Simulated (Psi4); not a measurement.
Here is a job for Psi4.
```
memory 2 GB

molecule {
0 1
  O     0.00956971    0.00206403    0.11338892
  H    -0.10808423    1.37286839   -0.92974166
  H    -0.02076411   -0.78013425   -0.44098332
}

set basis def2-tzvp
set reference uhf
set stability_analysis follow
set scf_type pk

energy('scf')
print_variables()
```

Give the dipole moment at the level Psi4 1.11 with HF/def2-TZVP.

1.69 D

Estimate the nuclear repulsion energy that HF/def2-TZVP returns for this input.

7.1049 Eh

Estimate the number of basis functions that HF/def2-TZVP returns for this input.

43

Predict the <S^2> from HF/def2-TZVP.

0.778
